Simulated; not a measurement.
Mg3+, 9 electrons, occupied as [He] 2s2 2p4 3s1 (not the ground configuration). All-electron calculation, scalar-relativistic Kohn-Sham, XLYP, spin-polarised, spherical densities, finite nucleus; open shells are filled with parallel spins first; Fermi nuclear charge, rms radius 3.057 fm. Program: a radial shooting solver on a logarithmic mesh with Libxc functionals.

Normalised radial functions P(r) = r R(r), r in bohr:

| r | 1s up | 1s down | 2p up |
|---|---|---|---|
| 0.004705 | 0.3617 | 0.3622 | 0.0013 |
| 0.005263 | 0.4017 | 0.4022 | 0.0017 |
| 0.005934 | 0.4491 | 0.4497 | 0.0021 |
| 0.00669 | 0.5015 | 0.5022 | 0.0027 |
| 0.007543 | 0.5594 | 0.5602 | 0.0033 |
| 0.008437 | 0.6188 | 0.6196 | 0.0042 |
| 0.009513 | 0.6884 | 0.6893 | 0.0052 |
| 0.01073 | 0.7646 | 0.7656 | 0.0066 |
| 0.01209 | 0.8476 | 0.8487 | 0.0083 |
| 0.01353 | 0.9315 | 0.9327 | 0.0103 |
| 0.01525 | 1.0283 | 1.0296 | 0.0129 |
| 0.0172 | 1.1321 | 1.1336 | 0.0162 |
| 0.01939 | 1.2428 | 1.2444 | 0.0203 |
| 0.02169 | 1.3518 | 1.3535 | 0.0250 |
| 0.02445 | 1.4739 | 1.4757 | 0.0313 |
| 0.02757 | 1.6003 | 1.6023 | 0.0390 |
| 0.03108 | 1.7293 | 1.7315 | 0.0485 |
| 0.03477 | 1.8504 | 1.8527 | 0.0594 |
| 0.0392 | 1.9781 | 1.9805 | 0.0735 |
| 0.0442 | 2.1007 | 2.1032 | 0.0907 |
| 0.04983 | 2.2143 | 2.2169 | 0.1116 |
| 0.05574 | 2.3085 | 2.3111 | 0.1349 |
| 0.06284 | 2.3921 | 2.3948 | 0.1646 |
| 0.07085 | 2.4529 | 2.4556 | 0.1999 |
| 0.07989 | 2.4861 | 2.4886 | 0.2415 |
| 0.08936 | 2.4877 | 2.4900 | 0.2866 |
| 0.1007 | 2.4545 | 2.4564 | 0.3421 |
| 0.1136 | 2.3822 | 2.3838 | 0.4055 |
| 0.1281 | 2.2700 | 2.2710 | 0.4767 |
| 0.1433 | 2.1302 | 2.1306 | 0.5501 |
| 0.1615 | 1.9462 | 1.9459 | 0.6353 |
| 0.1821 | 1.7331 | 1.7320 | 0.7260 |
| 0.2053 | 1.4996 | 1.4978 | 0.8200 |
| 0.2297 | 1.2728 | 1.2704 | 0.9081 |
| 0.259 | 1.0315 | 1.0285 | 0.9994 |
| 0.292 | 0.8033 | 0.8000 | 1.0831 |
| 0.3292 | 0.5983 | 0.5950 | 1.1541 |
| 0.3682 | 0.4344 | 0.4315 | 1.2041 |
| 0.4151 | 0.2921 | 0.2898 | 1.2351 |
| 0.4681 | 0.1845 | 0.1828 | 1.2387 |
| 0.5278 | 0.1086 | 0.1075 | 1.2120 |
| 0.5903 | 0.0617 | 0.0610 | 1.1592 |
| 0.6656 | 0.0309 | 0.0306 | 1.0744 |
| 0.7504 | 0.0141 | 0.0139 | 0.9646 |
| 0.8461 | 0.0057 | 0.0057 | 0.8362 |
| 0.9464 | 0.0022 | 0.0022 | 0.7070 |
| 1.067 | 0.0007 | 0.0007 | 0.5672 |
| 1.203 | 0.0002 | 0.0002 | 0.4344 |
| 1.356 | 0.0000 | 0.0000 | 0.3161 |
| 1.517 | 0.0000 | 0.0000 | 0.2234 |
| 1.711 | 0.0000 | 0.0000 | 0.1449 |
| 1.929 | 0.0000 | 0.0000 | 0.0874 |
| 2.175 | 0.0000 | 0.0000 | 0.0486 |
| 2.432 | 0.0000 | 0.0000 | 0.0258 |
| 2.743 | 0.0000 | 0.0000 | 0.0119 |
| 3.092 | 0.0000 | 0.0000 | 0.0048 |
| 3.486 | 0.0000 | 0.0000 | 0.0017 |
| 3.9 | 0.0000 | 0.0000 | 0.0006 |
| 4.397 | 0.0000 | 0.0000 | 0.0002 |
| 4.957 | 0.0000 | 0.0000 | 0.0000 |
| 5.589 | 0.0000 | 0.0000 | 0.0000 |
| 6.252 | 0.0000 | 0.0000 | 0.0000 |
| 7.049 | 0.0000 | 0.0000 | 0.0000 |

1s up: eigenvalue -1345.5 eV, 0 radial nodes, <r> = 0.131 bohr, 90 % of the charge inside 0.233 bohr. 1s down: eigenvalue -1342.4 eV, 0 radial nodes, <r> = 0.130 bohr, 90 % of the charge inside 0.233 bohr. 2p up: eigenvalue -116.46 eV, 0 radial nodes, <r> = 0.605 bohr, 90 % of the charge inside 1.01 bohr.

Timing: the calculation behind this took 0.21 s (wall time) on one thread (processor not recorded).
